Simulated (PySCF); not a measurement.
Ga(H)2(F)(NH3) (FGaH5N), SMILES N.[F][GaH2] (of its parts, which are bonded in the computed structure), neutral, multiplicity 1.

Coordinates come from a PBE0-D3(BJ)/def2-SVP optimisation.

Method: HF/def2-TZVPD run with PySCF.

The molecule is in vacuum.

```
Item                                                                                                             Value
---------------------------------------------------------------------------------------------  -----------------------
total energy                                                                                       -2080.18146 hartree
point group                                                                                                         Cs
highest occupied level                                                                                       -11.10 eV
lowest empty level                                                                                             1.35 eV
orbital gap                                                                                                   12.45 eV
dipole moment                                                                                                   5.36 D
quadrupole, principal values (traceless, Buckingham form, about the centre of nuclear charge)  -8.92, -3.85, 12.77 D·Å
mean static polarisability                                                                        38.7 bohr³ (5.73 Å³)
polarisability, principal values                                                                35.9, 40.0, 40.1 bohr³
```
